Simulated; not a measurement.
Species: Sn. Configuration: [Kr] 4d10 5s2 5p1.75 6s0.25 (fractional occupations, a model configuration). Method: scalar-relativistic Kohn-Sham, PBEsol, spin-polarised, spherical densities, point nucleus; open shells are filled with parallel spins first (spin-orbit coupling, left out, can overturn this in heavy ions); computed with a radial shooting solver on a logarithmic mesh with Libxc functionals.

Radial electron density D(r) = 4 pi r^2 rho(r):

```
   r/bohr * D(r) (the largest magnitude, 82.3, reaches the edge; | marks zero)
 0.001918 |  *
 0.002663 |    *
 0.003668 |        *
 0.005091 |             *
 0.007068 |                     *
 0.009733 |                             *
  0.01351 |                                     *
  0.01861 |                                          *
  0.02583 |                                         *
  0.03586 |                                     *
  0.04938 |                                      *
  0.06855 |                                                 *
   0.0944 |                                                      *
    0.131 |                                            *
   0.1819 |                                     *
   0.2505 |                                            *
   0.3478 |                                   *
   0.4789 |                *
   0.6648 |              *
   0.9229 |             *
    1.271 |      *
    1.764 |  *
     2.43 |*
    3.373 |*
    4.682 *
    6.448 *
    8.951 *
    12.33 *
    17.11 *
```

D(r) has 4 maxima, at r = 0.0203, 0.0900, 0.263, 0.780 bohr, and minima at 0.0398, 0.173, 0.571 bohr, inside which lie 1.99, 11.20, 29.00 electrons.

Run time: the calculation behind this took 0.24 s (wall time) on one thread of Arm Neoverse V2. The host was shared with other jobs.
